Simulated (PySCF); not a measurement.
**Simulated characterisation data**

[PySCF: geometry: GFN2-xTB; GIAO PBE0/pcSseg-1 shieldings; non-relativistic; equivalent nuclei averaged; isolated molecule; one conformer]

Chemical shifts δ = σref − σ; $^{1}$H (σ = 31.72 ppm), $^{13}$C (σ = 186.93 ppm) against TMS, all at this level. Where no couplings were computed, multiplicities follow the n + 1 count of equivalent neighbours, and m marks all less simple cases (inequivalent or close neighbours, rings, F or P nearby). Shifts are as computed. Against solution values, carbons near 30 ppm lie about +3 ppm off and those near 130 ppm about +5 ppm. Of 1211 compounds with measured shifts, 218 miss one by over three times the rms of a fit or turn the order of signals round; such compounds aren't used in these exercises.

**1.** `C=CC(C)(C=C)OC`, C7H12O. $^{1}$H NMR (400 MHz, computed): δ 6.41 (m, 2H), 5.52 (m, 2H), 5.39 (m, 2H), 3.48 (s, 3H), 1.46 (s, 3H). $^{13}$C{$^{1}$H} NMR (computed): δ 155.9 (CH), 121.6 (CH2), 84.0 (C), 53.0 (CH3), 25.5 (CH3).

**2.** 4-methoxycyclohexene (SMILES CO[C@H]1CC=CCC1). $^{1}$H NMR (400 MHz, computed): δ 5.98 (m, 1H), 5.92 (m, 1H), 3.56 (s, 3H), 3.26 (m, 1H), 2.66 (m, 1H), 2.29 (m, 1H), 2.18 (m, 1H), 1.96 (m, 1H), 1.91 (m, 1H), 1.51 (m, 1H). $^{13}$C{$^{1}$H} NMR (computed): δ 135.0 (CH), 132.3 (CH), 80.8 (CH), 58.1 (CH3), 34.6 (CH2), 33.8 (CH2), 30.0 (CH2).

Timing: of two timed runs behind this (PBE0/pcSseg-1 NMR shielding; inputs of 20 atoms), the shorter took 32 s of wall time and the longer 53 s, on one thread of Arm Neoverse N1 (where recorded). Some hosts were shared, so the times are rough.
